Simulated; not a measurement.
Born–Oppenheimer molecular dynamics of AlFH6O2Si (11 atoms, charge 0, multiplicity 1). It starts from a rough guess of a transition structure, not a stationary point.

The calculation used UKS PBE0-D4/STO-3G.

| Property | Result |
| --- | --- |
| ensemble | NVE (velocity Verlet) |
| time step | 0.5 fs |
| steps asked | 150 |
| starting velocities drawn for | 100 K |
| seed | 54130 |

Frames 1 fs apart, positions in Å, forces in eV/Å.

Velocities at 30.0 fs (Å/ps):

```
Al 11.89 -17.76 8.53
F 0.55 12.28 0.16
O -4.32 6.81 -3.84
O -5.75 5.48 -1.41
H -47.43 -19.12 -36.65
Si -4.81 -0.61 -3.75
H 30.96 0.34 61.04
H 18.27 -12.37 -37.82
H 11.45 11.48 -9.21
H -19.06 29.86 -2.46
H -28.99 55.83 -18.10
```

```xyz
11
Properties=species:S:1:pos:R:3:forces:R:3 time_fs=30.0 energy_less_start_eV=-1.813 T=1654
Al -0.432 0.425 -0.288 -3.70 -1.04 -3.92
F 0.380 1.801 0.415 1.63 2.34 1.50
O -0.365 0.755 -2.045 -2.66 0.10 3.35
O -2.185 0.406 0.159 2.83 2.58 -0.36
H 1.171 1.479 0.938 -0.72 0.37 -0.50
Si 0.893 -0.920 0.611 2.48 -2.85 1.69
H -1.423 0.850 -1.804 1.41 0.18 -2.54
H -2.040 1.475 0.161 -1.71 -1.27 0.35
H 0.780 -2.331 0.366 -0.08 -0.20 0.17
H 2.253 -0.608 0.287 0.48 0.09 -0.12
H 0.882 -0.679 2.031 0.05 -0.30 0.37
11
Properties=species:S:1:pos:R:3:forces:R:3 time_fs=31.0 energy_less_start_eV=-1.584 T=1457
Al -0.421 0.407 -0.280 -4.24 -0.27 -4.41
F 0.381 1.814 0.416 -0.64 2.77 -0.02
O -0.370 0.762 -2.048 -1.58 -0.17 3.71
O -2.190 0.412 0.157 3.13 1.75 -0.47
H 1.122 1.461 0.901 1.52 -0.41 0.99
Si 0.889 -0.922 0.608 2.80 -2.79 1.96
H -1.386 0.851 -1.756 0.14 0.40 -2.73
H -2.030 1.458 0.125 -1.74 -0.44 0.40
H 0.791 -2.321 0.358 -0.09 -0.50 0.21
H 2.237 -0.578 0.284 0.61 0.08 -0.12
H 0.853 -0.625 2.015 0.11 -0.44 0.48
11
Properties=species:S:1:pos:R:3:forces:R:3 time_fs=32.0 energy_less_start_eV=-1.305 T=1220
Al -0.411 0.390 -0.274 -4.85 0.56 -4.84
F 0.382 1.829 0.416 -2.27 3.14 -1.10
O -0.376 0.769 -2.048 -0.08 -0.45 3.71
O -2.193 0.419 0.155 3.28 0.55 -0.48
H 1.088 1.439 0.873 3.11 -1.14 2.02
Si 0.885 -0.924 0.605 3.22 -2.74 2.29
H -1.349 0.857 -1.733 -1.46 0.64 -2.56
H -2.037 1.436 0.093 -1.63 0.71 0.35
H 0.801 -2.315 0.351 -0.08 -0.71 0.25
H 2.226 -0.547 0.280 0.58 0.02 -0.08
H 0.826 -0.575 2.003 0.17 -0.59 0.45
11
Properties=species:S:1:pos:R:3:forces:R:3 time_fs=33.0 energy_less_start_eV=-1.185 T=1117
Al -0.404 0.372 -0.269 -5.53 1.45 -5.25
F 0.381 1.844 0.416 -1.68 2.41 -0.75
O -0.382 0.775 -2.047 1.34 -0.72 3.49
O -2.194 0.427 0.153 3.33 -0.61 -0.40
H 1.082 1.407 0.863 2.47 -0.76 1.60
Si 0.883 -0.927 0.603 3.70 -2.74 2.63
H -1.325 0.868 -1.735 -2.83 0.83 -2.15
H -2.059 1.421 0.064 -1.43 1.73 0.21
H 0.811 -2.317 0.347 -0.05 -0.77 0.31
H 2.220 -0.516 0.275 0.43 -0.08 -0.01
H 0.800 -0.531 1.996 0.24 -0.75 0.32
11
Properties=species:S:1:pos:R:3:forces:R:3 time_fs=34.0 energy_less_start_eV=-1.242 T=1164
Al -0.398 0.354 -0.267 -6.23 2.41 -5.61
F 0.380 1.861 0.416 0.22 0.76 0.40
O -0.388 0.781 -2.043 1.81 -0.88 3.37
O -2.193 0.434 0.151 3.33 -1.06 -0.29
H 1.099 1.368 0.868 0.50 0.55 0.35
Si 0.882 -0.931 0.602 4.15 -2.81 2.91
H -1.328 0.887 -1.757 -3.08 0.87 -1.83
H -2.095 1.422 0.037 -1.22 1.95 0.08
H 0.820 -2.325 0.346 0.01 -0.66 0.38
H 2.219 -0.485 0.270 0.20 -0.21 0.07
H 0.776 -0.493 1.991 0.32 -0.91 0.16
11
Properties=species:S:1:pos:R:3:forces:R:3 time_fs=35.0 energy_less_start_eV=-1.360 T=1265
Al -0.394 0.338 -0.266 -6.88 3.37 -5.88
F 0.379 1.879 0.416 1.70 -0.77 1.27
O -0.392 0.787 -2.037 0.91 -0.82 3.41
O -2.190 0.441 0.148 3.23 -0.50 -0.26
H 1.121 1.334 0.877 -1.08 1.73 -0.63
Si 0.882 -0.936 0.602 4.49 -2.94 3.08
H -1.359 0.915 -1.797 -1.81 0.66 -1.69
H -2.142 1.442 0.011 -0.99 1.08 0.07
H 0.829 -2.340 0.349 0.07 -0.42 0.46
H 2.220 -0.457 0.266 -0.02 -0.36 0.16
H 0.756 -0.465 1.989 0.38 -1.04 0.02
11
Properties=species:S:1:pos:R:3:forces:R:3 time_fs=36.0 energy_less_start_eV=-1.462 T=1353
Al -0.393 0.323 -0.268 -7.39 4.20 -6.00
F 0.378 1.896 0.416 2.33 -1.72 1.57
O -0.396 0.792 -2.029 -0.68 -0.57 3.27
O -2.185 0.447 0.146 2.92 0.59 -0.30
H 1.134 1.316 0.879 -1.79 2.35 -1.05
Si 0.884 -0.942 0.603 4.67 -3.06 3.14
H -1.408 0.948 -1.853 0.21 0.27 -1.49
H -2.199 1.471 -0.015 -0.62 -0.33 0.18
H 0.838 -2.359 0.356 0.12 -0.12 0.52
H 2.220 -0.432 0.263 -0.20 -0.49 0.23
H 0.739 -0.446 1.986 0.44 -1.13 -0.07
11
Properties=species:S:1:pos:R:3:forces:R:3 time_fs=37.0 energy_less_start_eV=-1.550 T=1429
Al -0.394 0.309 -0.271 -7.69 4.79 -5.93
F 0.379 1.912 0.417 2.20 -2.05 1.42
O -0.400 0.797 -2.019 -2.00 -0.25 2.74
O -2.178 0.454 0.143 2.40 1.50 -0.31
H 1.129 1.321 0.873 -1.74 2.41 -1.00
Si 0.888 -0.948 0.605 4.67 -3.11 3.07
H -1.454 0.985 -1.923 1.95 -0.16 -1.02
H -2.262 1.497 -0.038 -0.13 -1.56 0.30
H 0.849 -2.379 0.368 0.15 0.18 0.55
H 2.219 -0.412 0.262 -0.29 -0.59 0.27
H 0.726 -0.438 1.983 0.47 -1.16 -0.10
11
Properties=species:S:1:pos:R:3:forces:R:3 time_fs=38.0 energy_less_start_eV=-1.694 T=1553
Al -0.398 0.297 -0.277 -7.76 5.11 -5.69
F 0.381 1.927 0.419 1.32 -1.71 0.82
O -0.405 0.801 -2.008 -2.63 0.03 1.94
O -2.170 0.462 0.140 1.81 1.87 -0.24
H 1.109 1.348 0.856 -0.91 1.83 -0.48
Si 0.893 -0.957 0.608 4.47 -3.04 2.89
H -1.482 1.019 -2.003 2.95 -0.50 -0.38
H -2.326 1.509 -0.059 0.38 -2.21 0.35
H 0.861 -2.398 0.386 0.17 0.39 0.54
H 2.215 -0.397 0.264 -0.28 -0.65 0.28
H 0.718 -0.441 1.979 0.47 -1.12 -0.04
11
Properties=species:S:1:pos:R:3:forces:R:3 time_fs=39.0 energy_less_start_eV=-1.893 T=1723
Al -0.405 0.287 -0.285 -7.60 5.19 -5.27
F 0.383 1.942 0.421 -0.45 -0.61 -0.29
O -0.412 0.806 -1.995 -2.50 0.19 1.05
O -2.161 0.470 0.137 1.29 1.63 -0.06
H 1.080 1.393 0.836 0.80 0.53 0.55
Si 0.900 -0.966 0.612 4.05 -2.83 2.59
H -1.483 1.049 -2.087 3.16 -0.70 0.29
H -2.386 1.500 -0.077 0.78 -2.20 0.30
H 0.875 -2.413 0.408 0.17 0.49 0.48
H 2.208 -0.388 0.269 -0.16 -0.65 0.25
H 0.714 -0.455 1.974 0.46 -1.03 0.10
11
Properties=species:S:1:pos:R:3:forces:R:3 time_fs=40.0 energy_less_start_eV=-2.080 T=1885
Al -0.414 0.279 -0.294 -7.24 5.08 -4.73
F 0.385 1.956 0.424 -2.57 0.76 -1.58
O -0.420 0.810 -1.982 -1.64 0.18 0.28
O -2.151 0.480 0.134 0.99 0.78 0.26
H 1.060 1.442 0.821 2.83 -1.03 1.75
Si 0.908 -0.976 0.617 3.45 -2.48 2.20
H -1.453 1.073 -2.168 2.58 -0.71 0.80
H -2.439 1.470 -0.091 0.95 -1.54 0.11
H 0.891 -2.423 0.435 0.17 0.44 0.39
H 2.200 -0.386 0.276 0.06 -0.59 0.20
H 0.715 -0.479 1.971 0.42 -0.88 0.31
11
Properties=species:S:1:pos:R:3:forces:R:3 time_fs=41.0 energy_less_start_eV=-2.312 T=2084
Al -0.427 0.272 -0.306 -6.67 4.81 -4.10
F 0.386 1.970 0.425 -3.26 1.04 -2.01
O -0.429 0.815 -1.969 -0.07 -0.05 -0.13
O -2.140 0.490 0.130 1.00 -0.56 0.73
H 1.065 1.482 0.822 3.40 -1.47 2.07
Si 0.917 -0.987 0.623 2.70 -2.02 1.76
H -1.400 1.090 -2.241 1.25 -0.49 0.96
H -2.483 1.425 -0.105 0.78 -0.34 -0.22
H 0.908 -2.429 0.466 0.17 0.27 0.27
H 2.192 -0.389 0.284 0.34 -0.49 0.13
H 0.719 -0.511 1.970 0.36 -0.70 0.53
```

Of the whole run (75 fs, mean temperature of the second half 1577 K): The conserved energy stayed within 0.78 meV per atom of its start (net change -0.18 meV per atom), so the integration is sound. The system heated up, since it started high on the potential surface and ran downhill. A run of 0.075 ps of so small a system gives no equilibrium averages. The orbitals stay closed-shell, which can raise the energy where a bond breaks towards radicals; this wasn't checked here. Limits of this set-up: minimal basis.

The run took 9.2 min on 1 thread of Arm Neoverse V1, on a shared host, peak memory 0.15 GiB.
